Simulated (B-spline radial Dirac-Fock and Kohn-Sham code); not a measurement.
The computed values come from an atomic code on a B-spline grid: Dirac-Fock orbitals of the configuration average with a finite nucleus.

Q: This computed X-ray form factor belongs to an atom or ion in its tabulated ground configuration. Which?

| sin θ/λ (Å⁻¹) | f₀ |
| --- | --- |
| 0.15 | 35.821 |
| 0.25 | 35.506 |
| 0.4 | 34.761 |
| 0.6 | 33.319 |
| 1 | 29.393 |
| 1.4 | 25.020 |
| 1.6 | 22.952 |
| 3 | 13.306 |
| 5 | 6.911 |

A: Bk⁶¹⁺, with 36 electrons in [Ar] 3d10 4s2 4p6. f₀ tends to the number of electrons as s goes to zero, which the first rows give only roughly, and the rate of fall reflects the nuclear charge, 97.

Q: This computed X-ray form factor belongs to an atom or ion in its tabulated ground configuration. Which?

```
sin θ/λ (Å⁻¹)      f₀
         0.05  89.216
          0.1  86.988
         0.25  75.322
          0.4  63.465
          0.6  51.933
          0.7  47.417
          1.8  21.020
          2.5  14.865
            6   5.387
```

A: Am⁵⁺, with 90 electrons in [Rn] 5f4. f₀ tends to the number of electrons as s goes to zero, which the first rows give only roughly, and the rate of fall reflects the nuclear charge, 95.
